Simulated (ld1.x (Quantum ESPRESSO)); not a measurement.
## Plane-wave convergence, TM potential for Cs

ld1.x (Quantum ESPRESSO) 7.5 input, shortened:

```
&input
   title='Cs', zed=55., rel=1, dft='PW91', iswitch=3,
   config='[Xe] 5d0 6s0 6p0'
 /
 &inputp
   pseudotype=2, tm=.true., lloc=2,
   nlcc=.true.
 /
3
5S  1  0   2.00   0.00  2.80  2.80  0.0
5P  2  1   6.00   0.00  1.95  1.95  0.0
5D  3  2   0.00   0.00  3.75  3.75  0.0
 &test
   configts(1)='5s2 5p6 5d0 6s0 6p0'
 /
```

The pseudo-atom Hamiltonian at the reference potential is diagonalised in spherical Bessel functions j_l(qr) that vanish at 20 bohr, with q² up to the cutoff. All-electron valence levels (Ry): 5s -2.3532, 6s -0.4244, 5p -1.3763, 6p -0.2553, 5d -0.3295.

Task: How do the lowest levels (Ry) of each channel move with the cutoff, and are there ghosts?

Result:

```json
{"cutoff (Ry)": "8", "s #1": "-2.3465", "s #2": "-1.6908", "s #3": "-0.3107", "p #1": "-1.3437", "p #2": "-0.2552", "p #3": "-0.0872", "d #1": "-0.3287", "f #1": "-0.0464", "Σ f·Δε (mRy)": "209.1"}
{"cutoff (Ry)": "12", "s #1": "-2.3518", "s #2": "-1.8949", "s #3": "-0.3256", "p #1": "-1.3506", "p #2": "-0.2556", "p #3": "-0.0873", "d #1": "-0.3295", "f #1": "-0.0465", "Σ f·Δε (mRy)": "156.7"}
{"cutoff (Ry)": "15", "s #1": "-2.3520", "s #2": "-1.8962", "s #3": "-0.3257", "p #1": "-1.3634", "p #2": "-0.2562", "p #3": "-0.0874", "d #1": "-0.3295", "f #1": "-0.0465", "Σ f·Δε (mRy)": "79.6"}
{"cutoff (Ry)": "21", "s #1": "-2.3528", "s #2": "-1.9269", "s #3": "-0.3268", "p #1": "-1.3737", "p #2": "-0.2569", "p #3": "-0.0876", "d #1": "-0.3295", "f #1": "-0.0465", "Σ f·Δε (mRy)": "16.5"}
{"cutoff (Ry)": "30", "s #1": "-2.3531", "s #2": "-1.9367", "s #3": "-0.3273", "p #1": "-1.3751", "p #2": "-0.2570", "p #3": "-0.0876", "d #1": "-0.3295", "f #1": "-0.0465", "Σ f·Δε (mRy)": "7.5"}
{"cutoff (Ry)": "40", "s #1": "-2.3532", "s #2": "-1.9374", "s #3": "-0.3273", "p #1": "-1.3758", "p #2": "-0.2570", "p #3": "-0.0876", "d #1": "-0.3295", "f #1": "-0.0465", "Σ f·Δε (mRy)": "2.9"}
{"cutoff (Ry)": "45", "s #1": "-2.3532", "s #2": "-1.9375", "s #3": "-0.3273", "p #1": "-1.3761", "p #2": "-0.2571", "p #3": "-0.0876", "d #1": "-0.3295", "f #1": "-0.0465", "Σ f·Δε (mRy)": "0.9"}
{"cutoff (Ry)": "55", "s #1": "-2.3532", "s #2": "-1.9375", "s #3": "-0.3273", "p #1": "-1.3763", "p #2": "-0.2571", "p #3": "-0.0876", "d #1": "-0.3295", "f #1": "-0.0465", "Σ f·Δε (mRy)": "0.2"}
{"cutoff (Ry)": "400", "s #1": "-2.3532", "s #2": "-1.9375", "s #3": "-0.3273", "p #1": "-1.3763", "p #2": "-0.2571", "p #3": "-0.0876", "d #1": "-0.3295", "f #1": "-0.0465", "Σ f·Δε (mRy)": "0.0"}
```

Result: ghost state, extra bound levels that the all-electron valence spectrum of the same l lacks: s at -26.4 eV (a true bound ghost makes a file unfit for plane-wave use); 10 mRy is reached at 25 Ry and 1 mRy at 45 Ry.

5 of 7 tests not solved or not reliable.

The calculation behind this took 3.9 s of wall time on one thread (processor not recorded).
